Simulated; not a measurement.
Reaction (formal exchange of groups at the Si–C bond): `CC(S)[SiH2]F` + `C[CH](C)[GaH2]` → `F[SiH2][GaH2]` + `CC(C)C(C)S`

Computed with an electronic-structure code on PBE0-D4/def2-TZVP structures; ΔE is electronic, products minus reactants. CBS: MP2 limit from def2 TZ/QZ plus the TZ coupled-cluster correction, frozen cores. DFT in def2-TZVPP. For Ga outer-core shells are correlated without core-valence functions, which leaves a few kJ/mol of doubt a bond. Scalar relativity is left out up to krypton. One conformer a species, not always the lowest.

`CC(S)[SiH2]F`:

Cartesian coordinates in Å:
```
C -0.032 0.652 -1.335
C 0.329 -0.425 -0.330
S -0.802 -1.856 -0.337
Si 0.351 0.076 1.470
F 1.254 1.388 1.683
H -0.087 0.245 -2.347
H -1.002 1.099 -1.101
H 0.713 1.452 -1.320
H 1.297 -0.872 -0.579
H -1.913 -1.180 0.005
H -1.031 0.424 1.887
H 0.922 -1.004 2.304
```

`C[CH](C)[GaH2]`:

Z-matrix (Å, degrees):
```
C
C 1 1.525
H 1 1.095 2 111.5
H 1 1.097 2 111.2 3 119.1
H 1 1.093 2 112.2 3 -120.3
C 2 1.525 1 111.8 3 -61.9
Ga 2 1.986 1 112.9 3 66.5
H 2 1.101 1 107.8 3 179.7
H 6 1.093 2 112.2 1 -177.8
H 6 1.097 2 111.2 1 -57.1
H 6 1.095 2 111.5 1 61.9
H 7 1.577 2 120.4 1 26.5
H 7 1.577 2 120.4 1 -154.9
```

`F[SiH2][GaH2]`:

Z-matrix (Å, degrees):
```
Si
Ga 1 2.418
F 1 1.610 2 111.9
H 1 1.490 2 111.5 3 -120.0
H 1 1.490 2 111.5 3 120.0
H 2 1.573 1 118.5 3 180.0
H 2 1.569 1 122.6 3 -0.0
```

`CC(C)C(C)S`:

Z-matrix (Å, degrees):
```
C
C 1 1.524
H 1 1.095 2 110.9
H 1 1.092 2 110.1 3 118.8
H 1 1.091 2 112.6 3 -121.2
C 2 1.523 1 109.7 3 -66.8
C 2 1.533 1 111.2 3 57.5
H 2 1.098 1 108.3 3 175.0
H 6 1.092 2 110.4 1 -55.6
H 6 1.091 2 112.4 1 -176.1
H 6 1.095 2 110.6 1 63.6
C 7 1.517 2 113.5 1 56.5
S 7 1.830 2 107.9 1 179.1
H 7 1.096 2 108.0 1 -65.3
H 12 1.092 7 111.1 2 -63.5
H 12 1.092 7 111.0 2 177.1
H 12 1.093 7 110.7 2 57.3
H 13 1.342 7 96.3 2 -170.3
```

```tsv
species	r2SCAN-D4 energy (Eh)
`CC(S)[SiH2]F`	-867.97495
`C[CH](C)[GaH2]`	-2044.52052
`F[SiH2][GaH2]`	-2316.60377
`CC(C)C(C)S`	-595.88987
```

(1) Work out ΔE.

Largest T1 diagnostic among the species: 0.013.

Answers

(1) ΔE = (-2316.60377) + (-595.88987) − (-867.97495) − (-2044.52052) = 0.00183 Eh = +4.8 kJ/mol. CCSD(T)/CBS gives +6.4 kJ/mol.

Leaving LDA and LC-ωPBE aside and taking each functional with its dispersion term where it has one, the values, not all of them listed here, spread over 11.3 kJ/mol, from B97M-V to B2PLYP. LDA lies −7.2 kJ/mol from PBE without D4. From BLYP to BHLYP (50 % exact exchange), in def2-TZVPP and without D4, ΔE moves by −4.8 kJ/mol. At CCSD(T), def2-SVP lies −11.3 kJ/mol from the extrapolated value and def2-TZVPP −2.8 kJ/mol.

Wall times of runs on species here (7 to 18 atoms): LC-wPBE/def2-TZVPP single point (4 runs), 1.3 to 9.5 s each on 2 to 4 threads, plus one NVIDIA H100 GPU for one of the runs; r2SCAN-D4/def2-TZVPP single point (4 runs), 2.2 to 8.5 s each on 2 to 4 threads, plus one NVIDIA H100 GPU for one of the runs; PBE0-D4/def2-TZVP relaxation (4 runs), 25 s to 1.8 min each on 2 to 4 threads, plus one NVIDIA H100 GPU for one of the runs; PBE0-D4/def2-TZVP vibrational analysis (3 runs), 40 s to 3.4 min each on 2 to 4 threads. They ran on various AMD EPYC, Arm Neoverse and Intel Xeon processors. The hosts and some GPUs were shared, so the times are rough. The program was a development build.
